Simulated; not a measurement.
All-electron atom: Md XLVIII in [Kr] 4d10 4f8. All-electron calculation, scalar-relativistic Kohn-Sham, SCAN, spin-polarised, spherical densities, finite nucleus; open shells are filled with parallel spins first (spin-orbit coupling, left out, can overturn this in heavy ions); meta-GGA in the generalised Kohn-Sham scheme; Fermi nuclear charge, rms radius 5.89 fm (estimated from 0.836 A^(1/3) + 0.57 fm). Program: a radial shooting solver on a logarithmic mesh with Libxc functionals.

Normalised radial functions P(r) = r R(r), r in bohr:

r,4f up
0.0007122,0.0000
0.000803,0.0000
0.0009054,0.0000
0.001021,0.0000
0.001151,0.0000
0.001298,0.0000
0.001463,0.0000
0.00165,0.0000
0.00186,0.0000
0.002097,0.0000
0.002365,0.0000
0.002666,0.0000
0.003006,0.0000
0.003362,0.0000
0.003791,0.0000
0.004274,0.0000
0.004819,0.0001
0.005434,0.0001
0.006127,0.0001
0.006908,0.0002
0.007788,0.0003
0.008781,0.0005
0.009901,0.0007
0.01116,0.0011
0.01259,0.0017
0.01419,0.0027
0.016,0.0040
0.01804,0.0061
0.02034,0.0092
0.02293,0.0138
0.02586,0.0206
0.02916,0.0304
0.03287,0.0445
0.03706,0.0646
0.04179,0.0929
0.04712,0.1320
0.05312,0.1853
0.0599,0.2563
0.06753,0.3489
0.07614,0.4668
0.08585,0.6128
0.0968,0.7873
0.1091,0.9877
0.1231,1.2080
0.1387,1.4372
0.1552,1.6458
0.175,1.8409
0.1973,1.9851
0.2224,2.0568
0.2508,2.0396
0.2828,1.9268
0.3188,1.7251
0.3595,1.4553
0.4053,1.1488
0.457,0.8416
0.5152,0.5662
0.5809,0.3461
0.655,0.1896
0.7385,0.0918
0.8327,0.0386
0.9388,0.0139

4f up: eigenvalue -2450.9 eV, 0 radial nodes, <r> = 0.271 bohr, 90 % of the charge inside 0.406 bohr.

Timing: the run behind this needed 0.21 s of wall time on one thread (processor not recorded).
